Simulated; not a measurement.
WCp(NO)2(CN) (C6H5N3O2W). The state is a triplet with charge 0. Geometry r2SCAN-D4/def2-SVP; atoms count from 1.

```xyz
17

W     0.578   -0.355   -0.491
C    -0.063    0.906    1.469
C    -1.114   -0.030    1.252
C    -1.719    0.238   -0.005
C    -1.022    1.336   -0.594
C     0.003    1.752    0.322
H     0.589    0.948    2.341
H    -1.389   -0.840    1.928
H    -2.544   -0.317   -0.453
H    -1.245    1.793   -1.559
H     0.697    2.581    0.176
N     2.429   -0.160   -0.323
O     3.580    0.098   -0.198
N     0.256   -1.101   -2.175
O    -0.037   -1.462   -3.265
C     0.520   -2.181    0.501
N     0.481   -3.206    1.070
```

In the def2 sets W takes a core potential; there is no spin–orbit coupling. Single mean-field runs in def2-TZVP are fitted with def2-universal-jkfit. The charge 0 triplet is spin-contaminated (final ⟨S²⟩ up to 2.15, 2.00 for a pure state). At PBE0-D4/def2-TZVP a singlet of charge 0 lies 1.05 eV below the triplet, each at its own geometry.

Estimate the Mulliken populations from the PBE0/def2-TZVP orbitals of the program.


```csv
atom,charge (e),spin (α − β),d electrons
W1,0.92,-0.15,4.11
C2,-0.15,0.00,–
C3,-0.15,0.00,–
C4,-0.15,0.00,–
C5,-0.20,0.02,–
C6,-0.20,0.02,–
H7,0.17,0.00,–
H8,0.18,0.00,–
H9,0.17,0.00,–
H10,0.17,0.00,–
H11,0.17,0.00,–
N12,-0.06,0.52,–
O13,-0.17,0.52,–
N14,-0.06,0.52,–
O15,-0.17,0.51,–
C16,-0.38,0.01,–
N17,-0.10,0.03,–
```
Mulliken values and Mayer orders depend strongly on the basis.

Where does the spin sit?

Summed by element: W -0.15, C 0.05, H 0.00, N 1.07, O 1.03, of 2 unpaired in all. Largest on single atoms: N12 0.52, N14 0.52, O13 0.52.

And the Mayer bond orders between bonded heavy atoms (over 0.3)?

W1–C2 0.30 (2.42 Å); W1–C3 0.33 (2.45 Å); W1–C5 0.41 (2.33 Å); W1–C6 0.40 (2.33 Å); W1–N12 1.39 (1.87 Å); W1–N14 1.39 (1.87 Å); W1–C16 0.88 (2.08 Å); C2–C3 1.30 (1.42 Å); C2–C6 1.24 (1.43 Å); C3–C4 1.31 (1.42 Å); C4–C5 1.23 (1.43 Å); C5–C6 1.24 (1.44 Å); N12–O13 1.64 (1.19 Å); N14–O15 1.64 (1.19 Å); C16–N17 2.89 (1.17 Å).
